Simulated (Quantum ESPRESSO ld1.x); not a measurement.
Results of a calculation; reference values are marked as such.
Md I, 101 electrons, occupied as [Rn] 5f12 6d1 7s1 7p1 (not the ground configuration). Code: ld1.x of Quantum ESPRESSO 7.5. Model: Dirac Kohn-Sham, PBEsol, spin-unpolarised, spherical densities, point nucleus; open shells fill j = l - 1/2 first.

Spin-orbit splittings of the eigenvalues, e(l+1/2) - e(l-1/2), with zeta = 2 splitting/(2l+1) and mean radii in bohr:

| shell | occ. | splitting (eV) | zeta (eV) | <r> j=l-1/2 | <r> j=l+1/2 |
|---|---|---|---|---|---|
| 2p | 6 | 6167 | 4111 | 0.03876 | 0.05032 |
| 3p | 6 | 1456 | 970.4 | 0.1188 | 0.1395 |
| 3d | 10 | 276.9 | 110.7 | 0.1196 | 0.1255 |
| 4p | 6 | 397.1 | 264.7 | 0.2712 | 0.3104 |
| 4d | 10 | 69.91 | 27.96 | 0.3038 | 0.3149 |
| 4f | 14 | 19.54 | 5.582 | 0.2971 | 0.3024 |
| 5p | 6 | 104.0 | 69.36 | 0.5721 | 0.6542 |
| 5d | 10 | 15.32 | 6.128 | 0.7130 | 0.7408 |
| 5f | 12 | 2.245 | 0.6414 | 1.033 | 1.070 |
| 6p | 6 | 16.34 | 10.89 | 1.355 | 1.634 |
| 6d | 1 | 0.6721 | 0.2688 | 2.910 | 3.238 |
| 7p | 1 | 0.8735 | 0.5823 | 4.713 | 5.822 |

Run time: the calculation behind this took 4.3 s (wall time) on one thread (processor not recorded).
